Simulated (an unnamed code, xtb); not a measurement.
# Ligand exchange: B(CH3)2(OH) + C4H10S → B(CH3)2(SH) + C4H10O

Species: B(CH3)2(OH), singlet; C4H10S (isobutyl mercaptan) `CC(C)CS`, singlet; B(CH3)2(SH), singlet; C4H10O (2-methyl-1-propanol) `CC(C)CO`, singlet. The partners trade OH for SH: B–OH and C–SH bonds give way to B–SH and C–OH.

Shapes, held fixed at every level: PBE0-D4/def2-TZVP. Flexible molecules stand in one conformer, not always the lowest. Programs: unnamed code, xtb 6.7.1. Electronic energies: no zero-point or thermal term.

**Question.** Estimate ΔE of this reaction.

**Answer.** The highest level, CCSD(T)/CBS estimate, gives ΔE = +83.7 kJ/mol; the levels span +37.5 to +85.6. The column of differences is taken from that level and isn't an error. No measured value is set beside it here. The CBS estimate extrapolates MP2 from def2-TZVPP and def2-QZVPP and adds CCSD(T) − MP2 in the triple-zeta set, cores frozen. Core time is wall time times threads, on shared x86 and Arm servers, and rough.

```tsv
level	kind	ΔE (kJ/mol)	less CCSD(T)/CBS estimate	core time (sum over the molecules)
GFN1-xTB	semi-empirical	+37.5	-46.2	–
HF/def2-TZVPP	Hartree–Fock	+83.0	-0.7	–
r2SCAN-D4/def2-TZVPP	meta-GGA	+77.4	-6.3	47 s
B3LYP-D4/def2-TZVPP	global hybrid	+81.1	-2.6	58 s
B2PLYP/def2-TZVPP	double hybrid	+82.6	-1.1	73 s
MP2/def2-TZVPP	perturbation theory	+85.6	+1.9	–
CCSD(T)/def2-TZVPP	coupled cluster or CI	+81.7	-2.0	30 min
CCSD(T)/CBS estimate	coupled cluster or CI	+83.7	0.0	36 min
```

Run times: 26 of the runs behind this, on 1 to 4 threads of various AMD EPYC, Arm Neoverse and Intel Xeon processors (where recorded). Among them: CCSD(T)/def2-TZVPP single point in the unnamed code (4 runs, 11 to 15 atoms), 80 s to 16 min each on 2 to 4 threads. Each time covers all that its run computed. Some hosts were shared, and the unnamed code was a development build.
